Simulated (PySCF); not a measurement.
H$_{6}$Al$_{2}$, singlet, at a GFN2-xTB geometry (such geometries of metal compounds can be far from the true shape).

Input for PySCF:
```python
from pyscf import gto, scf, dft

mol = gto.M(
    atom='''
Al    1.293408    0.006944    0.062866
Al   -1.291705   -0.007451   -0.091367
H     0.027965    1.162279   -0.577201
H     1.134105    0.034148    1.608813
H     2.682285    0.000540   -0.637186
H     0.038494   -1.182064   -0.534863
H    -1.317652    0.020495    1.462536
H    -2.587338   -0.028805   -0.951583
''',
    basis='def2-svp',
    charge=0,
    spin=0,
    verbose=4,
)

mf = dft.RKS(mol)
mf.xc = 'wb97x'
mf = mf.density_fit(auxbasis='def2-universal-jkfit')
mf.kernel()
```

Q: Give the HOMO-LUMO gap at the level DF-WB97X/def2-SVP in PySCF.

A: 11.38 eV

Q: Estimate the number of basis functions that DF-WB97X/def2-SVP returns for this input.

A: 66

Q: Give the dipole moment at the level DF-WB97X/def2-SVP.

A: 1.00 D

Q: Predict the nuclear repulsion energy from DF-WB97X/def2-SVP.

A: 78.0267 Eh

Q: Give the total energy at the level DF-WB97X/def2-SVP.

A: -488.256262 Ha
